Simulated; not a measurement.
Input:

```yaml
crystal:
  periodic: [false, false, false]
  atoms:
    - { symbol: B, position_ang: [-0.023568, -0.512931, -0.272037] }
    - { symbol: H, position_ang: [-0.076732, -1.072684, 0.789557] }
    - { symbol: C, position_ang: [1.361027, -0.182203, -0.952785] }
    - { symbol: H, position_ang: [1.957104, -1.096587, -1.079932] }
    - { symbol: H, position_ang: [1.280804, 0.304991, -1.933422] }
    - { symbol: H, position_ang: [1.959452, 0.471965, -0.302694] }
    - { symbol: "N", position_ang: [-1.245038, -0.164672, -0.864076] }
    - { symbol: H, position_ang: [-2.143338, -0.384594, -0.455928] }
    - { symbol: H, position_ang: [-1.315751, 0.291855, -1.765151] }
    - { symbol: "N", position_ang: [-0.466013, 2.593576, 1.407458] }
    - { symbol: H, position_ang: [-0.850255, 1.93743, 0.726721] }
    - { symbol: H, position_ang: [0.440057, 2.880849, 1.038448] }
    - { symbol: H, position_ang: [-0.262648, 2.041006, 2.240443] }
basis:
  gaussian: { orbitals: "6-31G*" }
hamiltonian:
  xc: b3lyp
neb:
  order_check: false
  images: 4
  f_tol: 0.03
  max_iterations: 60
  climbing: false
  final_atoms:
    - { symbol: B, position_ang: [-0.10212809, 0.60673016, -0.64231744] }
    - { symbol: H, position_ang: [-0.15574945, 0.45479326, 3.58109733] }
    - { symbol: C, position_ang: [1.33368073, 0.0815046, -1.08932004] }
    - { symbol: H, position_ang: [1.36121321, -1.01160561, -1.18626949] }
    - { symbol: H, position_ang: [1.61150046, 0.4906082, -2.07085326] }
    - { symbol: H, position_ang: [2.12765803, 0.36527427, -0.38776991] }
    - { symbol: "N", position_ang: [-1.27278816, 0.02393156, -1.20079192] }
    - { symbol: H, position_ang: [-1.2344029, -0.75072893, -1.8449948] }
    - { symbol: H, position_ang: [-2.21534329, 0.30701898, -0.97369146] }
    - { symbol: "N", position_ang: [-0.20618354, 1.66796966, 0.30388543] }
    - { symbol: H, position_ang: [-1.07554586, 2.1082257, 0.57099363] }
    - { symbol: H, position_ang: [0.60683916, 2.14512886, 0.66207403] }
    - { symbol: H, position_ang: [-0.16364929, 0.6191503, 2.85455988] }
  initial_path:
    images:
      - { positions_ang: [[-0.023568, -0.512931, -0.272037], [-0.076732, -1.072684, 0.789557], [1.361027, -0.182203, -0.952785], [1.957104, -1.096587, -1.079932], [1.280804, 0.304991, -1.933422], [1.959452, 0.471965, -0.302694], [-1.245038, -0.164672, -0.864076], [-2.143338, -0.384594, -0.455928], [-1.315751, 0.291855, -1.765151], [-0.466013, 2.593576, 1.407458], [-0.850255, 1.93743, 0.726721], [0.440057, 2.880849, 1.038448], [-0.262648, 2.041006, 2.240443]] }
      - { positions_ang: [[-0.01413454, -0.30746884, -0.16179679], [-0.04451485, -0.63943518, 1.09114549], [1.3700721, -0.11131696, -0.89160248], [1.85919539, -1.0789118, -1.03365356], [1.26646953, 0.38175562, -1.87208326], [2.03764966, 0.49776464, -0.26694893], [-1.28469882, -0.10021062, -0.82569148], [-2.09129273, -0.55833986, -0.53864482], [-1.42723402, 0.49872099, -1.61958564], [-0.37126234, 2.25405762, 1.07505106], [-0.97413528, 2.05506786, 0.60965706], [0.4921828, 2.63146479, 1.04196792], [-0.20319588, 1.58485273, 1.96878744]] }
      - { positions_ang: [[-0.00470108, -0.10200668, -0.05155658], [-0.0122977, -0.20618636, 1.39273397], [1.3791172, -0.04043092, -0.83041997], [1.76128678, -1.0612366, -0.98737512], [1.25213505, 0.45852024, -1.81074451], [2.11584732, 0.52356428, -0.23120387], [-1.32435965, -0.03574923, -0.78730696], [-2.03924747, -0.73208572, -0.62136165], [-1.53871704, 0.70558697, -1.47402027], [-0.27651169, 1.91453924, 0.74264412], [-1.09801556, 2.17270573, 0.49259312], [0.5443086, 2.38208059, 1.04548784], [-0.14374377, 1.12869946, 1.69713188]] }
      - { positions_ang: [[-0.0204131, 0.12192555, -0.12561267], [-0.02810119, 0.09930909, 1.95104204], [1.37364794, 0.0123106, -0.85772697], [1.64210862, -1.04424032, -1.00864262], [1.31827435, 0.49564368, -1.83823077], [2.14948853, 0.50222613, -0.24821905], [-1.32990968, 0.00197148, -0.85465015], [-1.85746045, -0.8053127, -0.89917501], [-1.7186355, 0.70861977, -1.31572837], [-0.2245458, 1.72941797, 0.5219296], [-1.14307373, 2.20686487, 0.46144764], [0.57766503, 2.23493656, 0.97021305], [-0.12394403, 0.84432832, 1.81995526]] }
      - { positions_ang: [[-0.0612706, 0.36432785, -0.38396505], [-0.09192532, 0.27705117, 2.76606969], [1.35366434, 0.0469076, -0.9735235], [1.50166091, -1.02792296, -1.09745605], [1.46488741, 0.49312594, -1.95454201], [2.13857328, 0.4337502, -0.31799448], [-1.30134892, 0.01295152, -1.02772103], [-1.54593167, -0.77802082, -1.3720849], [-1.9669894, 0.50781938, -1.14470991], [-0.21536467, 1.69869381, 0.41290751], [-1.1093098, 2.15754528, 0.51622064], [0.5922521, 2.19003271, 0.81614354], [-0.14379666, 0.73173931, 2.33725757]] }
      - { positions_ang: [[-0.10212809, 0.60673016, -0.64231744], [-0.15574945, 0.45479326, 3.58109733], [1.33368073, 0.0815046, -1.08932004], [1.36121321, -1.01160561, -1.18626949], [1.61150046, 0.4906082, -2.07085326], [2.12765803, 0.36527427, -0.38776991], [-1.27278816, 0.02393156, -1.20079192], [-1.2344029, -0.75072893, -1.8449948], [-2.21534329, 0.30701898, -0.97369146], [-0.20618354, 1.66796966, 0.30388543], [-1.07554586, 2.1082257, 0.57099363], [0.60683916, 2.14512886, 0.66207403], [-0.16364929, 0.6191503, 2.85455988]] }
```

Run as:

```bash
$ dft run input.yaml --threads 1 --pin off --max-ram 2048MiB --backend cpu --events-out ev --progress --plain --runs-dir out
```

Hardware: 1 thread of Intel(R) Xeon(R) 6975P-C (Granite Rapids), with other jobs on the host.

Problem. Roughly how long does this run take, and how much memory?

Solution. 100 s, with a peak of 0.17 GiB, for 13 band iterations.
